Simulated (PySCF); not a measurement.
A species of formula C9H9N has this rotational fingerprint, computed with PBE0-D3(BJ)/def2-SVP geometry optimisation, gas phase (PySCF 2.14.0):

| Item | Value |
| --- | --- |
| Rotational constants | A = 3468, B = 1035, C = 801.4 MHz |
| Dipole components | \|μa\| = 1.54 D, \|μb\| = 1.28 D, \|μc\| = 0.05 D |
| Inertial defect | -3.18 u·Å² |
| κ | -0.82 |

Question: Which candidate fits, each taken in the one conformer that was computed?
A. 5-methylindole, `Cc1ccc2[nH]ccc2c1`
B. 7-methylindole (`Cc1cccc2cc[nH]c12`)
C. `[CH2:1]=[N:2][C:3]1=[CH:4][C@H:5]2[CH:6]=[CH:7][C@@H:8]1[CH:9]=[CH:10]2` with C1–N2–C3–C4 49°
D. `C#CC=C=C(C#C)N(C)C`

Answer: A. It is Cc1ccc2[nH]ccc2c1, an asymmetric top. The candidates at the same level (rigid rotor, commonest isotopes):

```
                     SMILES  A (MHz)  B (MHz)  C (MHz)  μa (D)  μb (D)  μc (D)  Δ (u·Å²)  point group                        rotor
          Cc1ccc2[nH]ccc2c1     3468     1035    801.4    1.54    1.28    0.05     -3.18            –               asymmetric top
C=NC1=C[C@H]2C=C[C@@H]1C=C2     2716     1171     1150    0.01    1.23    0.26   -178.38           C1  near-prolate asymmetric top
          Cc1cccc2cc[nH]c12     2144     1517    893.6    0.70    2.38    0.00     -3.18           Cs               asymmetric top
         C#CC=C=C(C#C)N(C)C     1954    822.0    626.3    1.45    0.85    0.06    -66.53           C1               asymmetric top
```

`Cc1cccc2cc[nH]c12` has B 47 % too high; `C=NC1=C[C@H]2C=C[C@@H]1C=C2` has C 44 % too high; `C#CC=C=C(C#C)N(C)C` has A 44 % too low. No structure here is proved a minimum.

Timing: 4 timed runs behind this (PBE0-D3(BJ)/def2-SVP geometry optimisation; inputs of 19 atoms) took 76 s to 4.4 min of wall time each, on one thread of Arm Neoverse V2 (where recorded). Some hosts were shared, so the times are rough.
